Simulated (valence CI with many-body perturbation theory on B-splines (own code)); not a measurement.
**Md88+ in brief**

Level of theory: valence CI with perturbative core correlation (CI+MBPT): three valence electrons over a frozen Dirac-Fock core [Ne], radial functions for each j: 11 s, 11 p, 9 d, 7 f, 5 g, 2 h, 1 i, with the one-electron correlation potential Σ1, the two-electron term Σ2, the three-electron term Σ3, Breit, model QED; selected CI, second order for the rest (own B-spline code, finite nucleus).

The last digits are not significant, and no measured levels were compared; by estimate large intervals hold to a few tenths of a per cent, small ones and those within an open d or f shell to about a per cent.

Levels are named by their leading jj configuration (3d3/2^4 stands for four electrons in 3d with j = 3/2), which in mixed levels can hold well under half, so a name can repeat and another be missing.

Rates and lifetimes use the calculated energies. Strong lines usually hold to 10 to 20 %, long lifetimes can be off by a factor of two.

Problem. What is the ground level?

Solution. (3s^2 3p1/2) J=1/2, composition 100 % 3s2 3p 2P°, g = 0.625.

Problem. Among levels below 4865.7 eV, which E1 lines absorb most strongly from the ground level?

Solution. to (3s^2 3d3/2) J=3/2 at 0.5989 nm, f = 0.909; to (3s 3p1/2 3p3/2) J=1/2 at 0.6134 nm, f = 0.330; to (3s 3p1/2 3p3/2) J=3/2 at 0.6207 nm, f = 0.0779.

Problem. What is the ionisation energy?

Solution. 14785 eV; NIST lists 14800 ± 300 eV (theoretical).

Problem. How well does LS coupling describe the low levels?

Solution. Among the lowest 20 levels the leading LS term, summed over configurations, holds 60 % on average. For single configurations the figures are 56 % in LS and 92 % in jj coupling. Terms mix most in the J = 5/2 level at 2969.7 eV, where the leading one holds 37 %.

Problem. Where does the other parity begin?

Solution. At (3s 3p1/2^2) J=1/2, 285.9 eV.

Timing: the run behind this took 82 s of wall time on one thread of Arm Neoverse V2. The host was shared, so the time is rough.
